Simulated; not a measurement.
A nudged elastic band was laid between two geometries of BFH₇NSi (11 atoms, charge 0, multiplicity 1).

Level of theory: RKS PBE-D4/cc-pVDZ.

```
movable images  : 5
climbing image  : yes
spring          : 5.0 eV/Å²
optimiser       : quadratic models (default)
start path      : through a guess of the saddle point
force threshold : 0.05 eV/Å
iteration limit : 60
end points      : relaxed
```

First end point:

```xyz
11
Properties=species:S:1:pos:R:3
B 0.154 -0.364 0.041
F -0.301 0.879 0.547
H 1.393 -0.457 0.016
H -0.415 -0.741 -0.985
N -0.315 -1.452 1.245
H -0.972 -2.156 0.881
Si 1.215 -2.169 1.970
H 1.909 -2.912 0.871
H 1.993 -1.020 2.528
H 0.811 -3.123 3.071
H -0.839 -0.876 1.924
```

Last end point:

```xyz
11
Properties=species:S:1:pos:R:3
B 0.243 -0.739 -0.392
F -0.538 0.309 2.465
H 1.224 -0.030 -0.317
H -0.551 -0.664 -1.309
N 0.012 -1.686 0.640
H -0.789 -2.317 0.520
Si 1.185 -2.141 1.946
H 1.871 -3.423 1.541
H 2.171 -1.021 2.060
H 0.422 -2.380 3.219
H -0.616 -0.299 1.736
```

Task: Which bonds break or form, and what moves?

Result: Bonds broken: B1–F2, N5–H11. Bonds formed: F2–H11. BFH7NSi becomes BH6NSi + FH.

Task: Give the energies along the band, and the barrier.

Result: The run converged. The highest image is number 4 of 0 to 6, 98.4 kJ/mol above the first end and 20.9 kJ/mol above the last; the last end lies 77.5 kJ/mol above the first. The profile has 2 maxima (images 1, 4) with wells between them (image 2): this band takes more than one step, which may be the mechanism or a detour left from its start path. A vibrational analysis at the climbing image gives one clearly imaginary mode, 468i cm⁻¹: a first-order saddle point. The orbitals stay closed-shell, which can raise the energy where a bond breaks towards radicals; this wasn't checked here.

```tsv
image	path coordinate (Å)	energy (kJ/mol)	B1–F2 (Å)	N5–H11 (Å)	F2–H11 (Å)
0	0.00	0.0	1.42	1.03	2.29
1	0.67	1.8	1.41	1.03	2.43
2	1.35	0.1	1.42	1.03	2.27
3	2.03	16.5	1.46	1.05	1.80
4	2.71	98.4	1.82	1.46	1.07
5	3.80	81.4	2.71	1.88	0.95
6	4.89	77.5	3.14	1.88	0.95
```

Task: What is the geometry of the highest image?

Result: 
```xyz
11
Properties=species:S:1:pos:R:3
B 0.157 -0.569 -0.049
F -0.657 0.687 0.980
H 1.298 -0.163 -0.124
H -0.557 -0.652 -1.026
N -0.113 -1.562 1.073
H -0.897 -2.202 0.895
Si 1.238 -2.277 2.016
H 2.058 -3.230 1.184
H 2.093 -1.138 2.495
H 0.644 -3.028 3.182
H -0.631 -0.258 1.483
```

The band took 15 iterations and roughly 4 core-minutes.

Time of the run: 110 s on 2 threads of Arm Neoverse V2 (shared host), peak memory 0.14 GiB.
